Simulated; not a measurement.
TaCp(OMe)4 (C₉H₁₇O₄Ta). The state is a singlet with charge 0. Geometry PBE0-D4/def2-SVP.

```
atom   x (Å)   y (Å)   z (Å)
 Ta1   0.057  -0.026  -0.076
  C2  -2.147  -0.153   1.049
  C3  -1.648   1.141   1.331
  C4  -0.493   0.999   2.134
  C5  -0.277  -0.384   2.353
  C6  -1.302  -1.097   1.684
  H7  -3.006  -0.387   0.421
  H8  -2.051   2.078   0.950
  H9   0.144   1.809   2.488
 H10   0.549  -0.823   2.910
 H11  -1.401  -2.180   1.636
 O12  -0.518  -1.501  -1.191
 C13  -0.216  -2.838  -1.382
 H14  -0.306  -3.108  -2.449
 H15  -0.906  -3.488  -0.810
 H16   0.815  -3.054  -1.046
 O17   1.605  -1.156   0.219
 C18   2.897  -1.017   0.696
 H19   3.573  -1.732   0.194
 H20   2.946  -1.215   1.784
 H21   3.267   0.009   0.518
 O22   1.396   1.381  -0.050
 C23   1.402   2.739  -0.323
 H24   0.751   2.965  -1.188
 H25   2.428   3.080  -0.550
 H26   1.034   3.329   0.541
 O27  -0.724   1.068  -1.475
 C28  -1.748   0.921  -2.396
 H29  -1.794  -0.121  -2.765
 H30  -1.593   1.596  -3.256
 H31  -2.733   1.166  -1.949
```

In the def2 sets Ta takes a core potential; there is no spin–orbit coupling.

Estimate the orbital energies around the gap (eV) with PBE-D4/def2-SVP, PBE-D4/def2-TZVP, r2SCAN-D4/def2-TZVP, PBE0-D4/def2-SVP, PBE0-D4/def2-TZVP.


| orbital | PBE-D4/def2-SVP | PBE-D4/def2-TZVP | r2SCAN-D4/def2-TZVP | PBE0-D4/def2-SVP | PBE0-D4/def2-TZVP |
| --- | --- | --- | --- | --- | --- |
| HOMO−5 | -6.18 | -6.28 | -6.58 | -7.73 | -7.79 |
| HOMO−4 | -5.97 | -6.08 | -6.37 | -7.47 | -7.53 |
| HOMO−3 | -5.97 | -6.07 | -6.36 | -7.46 | -7.52 |
| HOMO−2 | -5.79 | -5.88 | -6.16 | -7.28 | -7.32 |
| HOMO−1 | -5.63 | -5.68 | -5.94 | -6.92 | -6.92 |
| HOMO | -5.61 | -5.67 | -5.92 | -6.90 | -6.91 |
| LUMO | -1.97 | -2.03 | -1.90 | -1.20 | -1.20 |
| LUMO+1 | -1.00 | -1.07 | -0.89 | -0.22 | -0.24 |
| LUMO+2 | -0.21 | -0.32 | -0.11 | 0.69 | 0.61 |
| LUMO+3 | 0.19 | 0.04 | 0.24 | 1.01 | 0.80 |
| LUMO+4 | 0.23 | 0.05 | 0.28 | 1.05 | 0.91 |
| LUMO+5 | 0.52 | 0.09 | 0.69 | 1.34 | 0.95 |

Wall times with 31 atoms in the input: PBE-D4/def2-SVP single point, 8 s; PBE0-D4/def2-SVP single point, 14 s; PBE-D4/def2-TZVP single point, 19 s; r2SCAN-D4/def2-TZVP single point, 28 s; PBE0-D4/def2-TZVP single point, 36 s. They ran on 4 threads of Arm Neoverse V2. Launch command: `dft run in.yaml --threads 4 --pin off --events-out ev --progress --plain --max-ram 6963MiB`. This isn't a like-for-like benchmark. The hosts were shared, and the program was a development build.
